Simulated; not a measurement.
# What each rung costs, and what it gives

Saddle point of CH₅BFNS, closed shell (CH₅BFNS ([CH3][NH][B]([F])[SH]) → CH₅N ([CH3][NH2]) + BSF (still joined by a long B–N bond); bonds formed: N2–H5; bonds broken: S4–H5; bonds weakened to dative contacts: B1–N2), PBE0-D4/def2-TZVP structure:

```xyz
10
angstrom
B -0.6244 0.1644 1.2059
N 0.5052 0.0286 0.1836
C 0.1616 -0.4362 -1.1592
S -0.6388 1.8518 1.6710
H 0.4388 1.3507 0.5583
F -1.3676 -0.8831 1.5260
H 1.3248 -0.4482 0.5472
H -0.2059 -1.4663 -1.1557
H 1.0295 -0.3692 -1.8159
H -0.6232 0.2076 -1.5611
```

Barriers are electronic and count from the start structure reached by relaxing down the imaginary mode.

Basis: as named in each row; cores frozen in the correlated methods. B3LYP uses VWN-RPA correlation. Extrapolation: Hartree–Fock as exp(−7.88 √X), correlation as X^−2.97.

Times are rough, for one single point on 4 threads of a shared host (Intel Xeon).

The estimate by CCSD(T) at an estimated basis limit (MP2 extrapolated from triple and quadruple zeta, plus CCSD(T) − MP2 in triple zeta) is 42.26 kcal/mol.

```tsv
method	basis	time (s)	barrier (kcal/mol)	method less estimate
HF	STO-3G	under 1	74.40	32.14
PBE-D4	STO-3G	under 1	37.42	-4.84
SPW92	def2-SVP	under 1	30.18	-12.08
B3LYP-D4	6-31G	1	40.79	-1.47
PBE-D4	def2-SVP	1	33.45	-8.81
PBE0-D4	def2-SVP	2	38.12	-4.14
SPW92	def2-TZVPP	2	32.57	-9.69
PBE-D4	def2-TZVPP	3	35.34	-6.92
BLYP-D4	def2-TZVPP	3	38.88	-3.38
BHLYP-D4	def2-TZVPP	3	47.28	5.02
B3LYP-D4	def2-TZVPP	4	42.13	-0.13
PBE0-D4	def2-TZVPP	4	39.51	-2.75
wB97M-V	def2-SVP	5	40.81	-1.45
CAM-B3LYP-D4	def2-TZVPP	5	44.14	1.88
r2SCAN-D4	def2-TZVPP	6	38.72	-3.53
r2SCAN0-D4	def2-TZVPP	6	41.53	-0.73
CCSD(T)	def2-SVP	7	42.89	0.63
RPA on PBE	def2-TZVPP	7	42.04	-0.22
PBE-QIDH	def2-TZVPP	8	41.67	-0.59
wB97X-V	def2-TZVPP	8	43.64	1.38
B2PLYP	def2-TZVPP	8	42.28	0.02
B97M-V	def2-TZVPP	9	41.39	-0.87
wB97M-V	def2-TZVPP	10	42.59	0.33
MP2	def2-QZVPP	39	40.07	-2.19
CCSD(T)	def2-TZVPP	130	42.58	0.32
```

All methods are single points on the PBE0-D4 structures.

No T1 diagnostic of these runs exceeds 0.015.

Labels in which every atom is bracketed show which atoms are joined, not bond orders.
